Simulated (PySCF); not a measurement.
TDDFT excited states: [C4H16Cl2CoN4]+

trans-[Co(en)2Cl2]+, C4H16Cl2CoN4 (charge +1 and singlet state).
Numbering: `[Cl:1][Co+:2]12([Cl:3])(<-[NH2:4][CH2:5][CH2:6][NH2:7]->1)<-[NH2:8][CH2:9][CH2:10][NH2:11]->2` (hydrogens: H12, H13 on N4; H14, H15 on C5; H16, H17 on C6; H18, H19 on N7; H20, H21 on N8; H22, H23 on C9; H24, H25 on C10; H26, H27 on N11)

Theory: PySCF, TDDFT CAM-B3LYP/def2-SVPD, vertical, gas phase, core orbitals frozen in the response. Isolated species at its PBE0-D3(BJ)/def2-SVP geometry, gas phase.

Predict the UV-vis stick spectrum at this level.

```tsv
state	E (eV)	E (kJ/mol)	λ (nm)	f	main configurations (H = HOMO, L = LUMO)
S1	2.22	214	558.7	0.0000	H→L (44%), H-7→L (32%)
S2	2.26	218	548.4	0.0000	H-1→L (44%), H-8→L (37%)
S3	2.77	267	448.0	0.0000	H-5→L+1 (94%)
S4	3.19	308	388.7	0.0000	H→L+1 (45%), H-7→L+1 (30%), H-1→L (12%)
S5	3.24	313	382.2	0.0000	H-1→L+1 (48%), H-8→L+1 (35%), H→L (11%)
S6	3.50	337	354.6	0.0000	H-5→L (95%)
S7	4.32	416	287.3	0.0050	H-2→L (99%)
S8	4.43	427	280.1	0.0019	H-3→L (98%)
S9	4.79	463	258.6	0.0004	H→L (44%), H-7→L (42%), H-6→L (10%)
S10	4.86	469	255.1	0.0000	H-8→L (54%), H-1→L (42%)
```

Triplets, Tamm–Dancoff:

```
state  E (eV)  λ (nm)  main configurations (H = HOMO, L = LUMO)
   T1    1.54   805.9                    H→L (43%), H-7→L (39%)
   T2    1.60   777.2                  H-8→L (42%), H-1→L (40%)
   T3    1.92   644.5                H-7→L+1 (40%), H→L+1 (35%)
   T4    1.99   623.4              H-8→L+1 (51%), H-1→L+1 (38%)
```

The lowest singlet lies at 2.22 eV (559 nm, visible) and is dark (f under 0.0005); its leading configuration is HOMO→LUMO (44%). The strongest level in the table is S7 at 4.32 eV (287 nm, f = 0.0050). For S1 the Löwdin share of cobalt is 18% in HOMO and 60% in LUMO; for S7 the Löwdin share of cobalt is at most 4% in HOMO-2 and 60% in LUMO (ligand-to-metal charge transfer by this measure). Weighted by f, the mean energy of these states is 4.37 eV. Orbital energies (eV): HOMO-3 -13.02, HOMO-2 -12.88, HOMO-1 -12.65, HOMO -12.64, LUMO -4.91, LUMO+1 -4.34, LUMO+2 -2.99. Of the 10 states listed, none reaches f = 0.01 and 8 stay under 0.0005. 5 computed singlets (S1 to S5) lie in the visible range (380 to 750 nm), S1 for one at 559 nm, dark in the vertical dipole picture (f under 0.0005); light of that wavelength is green to yellow-green, and its complementary colour is purple to violet; a Tamm–Dancoff triplet lies at 645 nm, without intensity as long as spin–orbit coupling is left out. Only the lowest 10 singlets were computed, as vertical energies without vibronic structure.

Timing: the TDDFT CAM-B3LYP/def2-SVPD run behind this (27 atoms in its input) took 3.5 min of wall time on 2 threads of Intel Xeon Platinum 8259CL, with a peak memory of 3.4 GiB. The host was shared, so the time is rough.
